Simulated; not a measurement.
CH₅AlO₂Si, SMILES `[OH][Al]1[CH2][SiH]1O`, 10 atoms. The species carries charge 0 and has multiplicity 1. All runs use 4 threads of an Intel Xeon 6975P-C on a shared host. Correlated methods freeze the cores.

(1) How many basis functions does each run have, and how long does it take? RKS B2PLYP (frozen core)/def2-TZVPP energy; direct RPA on PBE orbitals/def2-TZVPP energy; RKS ωB97M-V/def2-QZVPP energy; RKS ωB97M-V/def2-SVP energy; RHF-MP2/def2-QZVPP energy; RHF-CCSD(T)/def2-SVP energy; RKS PBE0-D4/def2-SVP energy; RKS revPBE-D4/def2-TZVPP energy; RKS B3LYP-D4/def2-TZVPP energy and forces; RKS LC-ωPBE/def2-TZVPP energy; RHF-CCSD(T)/def2-TZVPP energy; RKS PBE0-D4/def2-QZVPP energy. (Estimate.)

Results:

(1) Computed: Other jobs shared the machine, so times are rough.

| level | job | functions | wall time | peak host memory (GiB) |
| --- | --- | --- | --- | --- |
| RKS PBE0-D4/def2-SVP | energy | 103 | 0.65 s | 0.45 |
| RKS revPBE-D4/def2-TZVPP | energy | 247 | 1.1 s | 0.32 |
| RKS LC-ωPBE/def2-TZVPP | energy | 247 | 1.4 s | 0.45 |
| RKS ωB97M-V/def2-SVP | energy | 103 | 1.9 s | 0.45 |
| RHF-CCSD(T)/def2-SVP | energy | 103 | 1.9 s | 0.45 |
| RKS B3LYP-D4/def2-TZVPP | energy and forces | 247 | 2.2 s | 0.69 |
| RKS B2PLYP (frozen core)/def2-TZVPP | energy | 247 | 2.7 s | 0.62 |
| direct RPA on PBE orbitals/def2-TZVPP | energy | 247 | 4.5 s | 0.62 |
| RKS PBE0-D4/def2-QZVPP | energy | 461 | 4.8 s | 1.6 |
| RKS ωB97M-V/def2-QZVPP | energy | 461 | 9.5 s | 2 |
| RHF-MP2/def2-QZVPP | energy | 461 | 11 s | 2.5 |
| RHF-CCSD(T)/def2-TZVPP | energy | 247 | 30 s | 5.2 |

B3LYP here is the variant with VWN-RPA as its local correlation; programs differ in this. LC-ωPBE has ω = 0.4 bohr⁻¹.
